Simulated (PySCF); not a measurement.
Two species compared at the same levels of theory.

First species: C6H12O2Si.
SMILES: `CCO[C@@H]1C=C[Si@H](O)C1`

Second species: C4H13FSi3.
Structure used (GFN2-xTB), in Å, numbered top down from 1:
```
atom  x, y, z in Å
C1    -3.089   -0.525    0.990
Si2   -2.425    1.021    0.104
Si3   -0.666    0.441   -1.279
C4     0.978    0.560   -0.330
C5     2.247    0.095   -1.088
C6     2.951   -0.705    0.031
Si7    1.381   -0.631    1.101
F8     1.540    0.049    2.564
H9    -2.330   -0.958    1.635
H10   -3.389   -1.288    0.277
H11   -3.953   -0.297    1.606
H12   -3.552    1.628   -0.624
H13   -2.053    1.995    1.142
H14   -0.542    1.278   -2.485
H15   -0.748   -0.943   -1.785
H16    1.103    1.594    0.003
H17    2.843    0.919   -1.478
H18    1.987   -0.556   -1.922
H19    3.317   -1.677   -0.289
H20    3.795   -0.160    0.449
H21    0.596   -1.820    1.378
```

Levels: PBE0/pcSseg-1 for HOMO energy, LUMO energy and HOMO–LUMO gap. Geometries: GFN2-xTB. Each structure is a single optimised conformer of the isolated species, non-relativistic unless stated. Electronic properties by PySCF.

Dipoles, sizes and rotational constants follow the conformer. The torsions of the flexible species, by atom-mapped SMILES:
- `[CH3:1][SiH2:2][SiH2:3][C@@H:4]1[CH2:5][CH2:6][Si@H:7]1[F:8]`: C1–Si2–Si3–C4 -90°, Si2–Si3–C4–C5 175°

The conformers of `CCO[C@@H]1C=C[Si@H](O)C1` aren't listed.

Values for the first species:

```
HOMO energy   : -7.27 eV
LUMO energy   : -0.32 eV
HOMO–LUMO gap : 6.95 eV
```

(1) Estimate the same properties for the second species, and the change in each.

## Answers

(1) 
```
     property     first    second  second less first
  HOMO energy  -7.27 eV  -7.72 eV           -0.45 eV
  LUMO energy  -0.32 eV  -0.05 eV           +0.27 eV
HOMO–LUMO gap   6.95 eV   7.67 eV           +0.72 eV
```

Time and hardware: of two timed runs behind this (PBE0/pcSseg-1 NMR shielding; inputs of 21 atoms), the shorter took 85 s of wall time and the longer 1.7 min, on one thread of Arm Neoverse N1. The hosts were shared, so the times are rough.
